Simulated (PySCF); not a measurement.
Compound: C8H8F (doublet state).
Numbering: `[CH:1]#[C:2][C:3](=[CH2:4])[CH:5][C@H:6]([F:7])[CH:8]=[CH2:9]` (hydrogens: H10 on C1; H11, H12 on C4; H13 on C5; H14 on C6; H15 on C8; H16, H17 on C9)

Geometry (GFN2-xTB, Å), atoms numbered from 1 in this order:
```xyz
17
C8H8F angstrom
C     -2.4077    1.4257    0.5719
C     -1.8741    0.4671    0.0873
C     -1.2489   -0.6806   -0.4837
C     -2.0061   -1.8162   -0.6591
C      0.0909   -0.6013   -0.8409
C      0.9329    0.6033   -0.6118
F      2.0071    0.5949   -1.4786
C      1.4062    0.5965    0.8231
C      2.6478    0.3497    1.1921
H     -2.8768    2.2646    0.9929
H     -3.0438   -1.8404   -0.3827
H     -1.5734   -2.7037   -1.0838
H      0.5896   -1.4624   -1.2559
H      0.3757    1.5314   -0.8123
H      0.6122    0.7793    1.5327
H      2.9371    0.3388    2.2287
H      3.4244    0.1655    0.4691
```

The hyperfine couplings belong to this conformer and change with its torsions.

The calculation used PySCF, UKS B3LYP, pcH-1 on C F H, non-relativistic, mean-field spin-orbit, GIAO. The structure is a single GFN2-xTB conformer in the gas phase; no vibrational or solvent corrections. The geometry wasn't refined by DFT: couplings that depend on bond lengths, twists or pyramidal angles can differ widely from those at the functional's own minimum. No stability test was run, so a lower SCF solution isn't excluded. ⟨S²⟩ is 0.784 where a pure state has 0.75.

Q: Give the principal g shifts and their parts.

A: 
```tsv
Δg (ppm)	1	2	3
relativistic mass correction	-146	-146	-146
gauge correction	7	28	34
orbital Zeeman/spin–orbit	-30	498	572
total	-169	380	460
```

So g = 2.00215, 2.00270, 2.00278 and g_iso = 2.00254; the tensor is close to axial: the two nearest values differ by 13 % of g3 − g1. Axes: g2 points within 13° of the C2–C3 bond.

Q: What are the electron Larmor frequencies g μB B/h along the three axes at 330 mT?

A: 9.2475, 9.2500, 9.2504 GHz for g1, g2 and g3, a range of 2.9 MHz.

Q: At 9.318 GHz, how far is the centre of the isotropic spectrum from where a free electron (g = 2.002319) resonates?

A: B = hν/(g μB) with μB/h = 13.99624 MHz/mT gives 332.49 mT for the free electron and 332.45 mT at g_iso, 0.04 mT lower.

Q: Average each term over the three axes. Which is largest in size?

A: The orbital-Zeeman/spin–orbit term 347, the mass correction -146 and the gauge correction 23 ppm, for a total of 223 ppm. The orbital-Zeeman/spin–orbit term is the largest in size. The mass correction is the same along every axis, so the anisotropy comes from the other two: their spans along these axes are 27 (gauge) and 602 ppm (orbital Zeeman/spin–orbit).

Q: In a frozen sample, at which fields do the three g values resonate at 9.5, 34, 94 and 263 GHz (hyperfine left aside), and which band first spreads them over more than twice a line width of 0.5 mT?

A: 
```
band    GHz  B(g3) mT  B(g2) mT  B(g1) mT  spread mT
   X    9.5    338.91    338.92    339.01       0.11
   Q   34.0   1212.93   1212.97   1213.31       0.38
   W   94.0   3353.38   3353.52   3354.44       1.05
   J  263.0   9382.34   9382.71   9385.29       2.95
```

The spread grows in proportion to the frequency. W band is the first where it exceeds 1.0 mT.

The Mulliken spin populations are largest on C4 (+0.68), C5 (+0.66), C3 (-0.25) and C1 (-0.08). The angles at C4 add up to 360.0°, so it is planar; its axial dipolar tensor and the negative couplings of its protons fit spin in a p orbital normal to that plane.

The HOMO–LUMO gaps are 4.78 eV among the α and 4.62 eV among the β orbitals.

Timing: the PySCF run behind this (17 atoms in its input) took 1.8 min of wall time on one thread of Arm Neoverse V1, with a peak memory of 0.97 GiB. The host was shared, so the time is rough.
